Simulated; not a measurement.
`F[SiH2]S[SiH2]Cl` + `C[O][Ga]([NH2])[NH2]` → `CO[SiH2]S[SiH2]Cl` + `[NH2][Ga]([NH2])[F]`  (redistribution)

Program: an electronic-structure code. Geometries: PBE0-D4/def2-TZVP. ΔE: electronic, gas phase. CCSD(T)/CBS is the MP2 limit (def2-TZVPP, def2-QZVPP) plus CCSD(T) − MP2 in def2-TZVPP, frozen cores. For Ga outer-core shells are correlated without core-valence functions, which leaves a few kJ/mol of doubt a bond. Scalar relativity is left out up to krypton. Each species was taken in one conformer, which may not be the lowest.

```tsv
species	MP2/CBS(def2) energy (Eh)
`F[SiH2]S[SiH2]Cl`	-1537.98569
`C[O][Ga]([NH2])[NH2]`	-2150.78528
`CO[SiH2]S[SiH2]Cl`	-1553.17015
`[NH2][Ga]([NH2])[F]`	-2135.60107
```

Work out ΔE.

ΔE = (-1553.17015) + (-2135.60107) − (-1537.98569) − (-2150.78528) = -0.00025 Eh = -0.7 kJ/mol. CCSD(T)/CBS gives +0.4 kJ/mol.

Largest T1 diagnostic among the species: 0.013.

The D4 term adds −6.4 kJ/mol with B3LYP and −3.8 kJ/mol with PBE0; it sums over pairs of atoms, weighted by their polarisabilities, and B3LYP, whose exchange is more repulsive, gets the larger term.

B3LYP here is the variant with VWN-RPA as its local correlation; programs differ in this.

Wall times of runs on species here: PBE0-D4/def2-TZVP vibrational analysis (2 runs), 1.9 to 8.5 min each. They ran on 4 threads of Intel Xeon Platinum 8259CL or Intel Xeon at 2.5 GHz. Shared hosts; development build.
